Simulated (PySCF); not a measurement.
# J couplings in (MeGaNH)3 ring

Bonds: Ga1-C2, Ga1-N3, Ga1-N9, N3-Ga4, Ga4-C5, Ga4-N6, N6-Ga7, Ga7-C8, Ga7-N9. C2 carries H10, H11, H12; N3 carries H13; C5 carries H14, H15, H16; N6 carries H17; C8 carries H18, H19, H20; N9 carries H21.

Couplings: PBE/pcJ-1 (pcSseg-1 on Ga) (without the spin–dipole term) in PySCF 2.14.0 with density-fitted response routines, geometry PBE0-D3(BJ)/def2-SVP; gas phase, one conformer, non-relativistic. Couplings are averaged over pairs made equivalent by symmetry, fast rotation or ring inversion, so a value needn't be that of the named pair in this geometry, while other rotamers aren't included; one pair stands for each set, and the list holds those of at least 1.5 Hz over up to four bonds, among pairs with at least one H atom (others weren't computed).

Isotopes: 13C, 1H, 15N.

```
    pair  bonds  J (Hz)
 C2, H10      1   122.3
 N3, H13      1       ?
H10, H11      2       ?
 N3, H17      3    -3.4
```

Problem. Estimate the withheld couplings, with signs.

Solution. 
- 1J(N3,H13) = -66.8 Hz (bond length 1.016 Å)
- 2J(H10,H11) = -11.8 Hz (mean over equivalent pairs that range from -12.8 to -10.9 Hz in this conformer)

Relativistic effects of the heavier atoms present are left out.

Run time: the PBE/pcJ-1 Ga:pcSseg-1 indirect spin-spin coupling run behind this (21 atoms in its input) took 44 s (wall time) on 2 threads of AMD EPYC 9R45, with a peak memory of 3.3 GiB. The host was shared with other jobs.
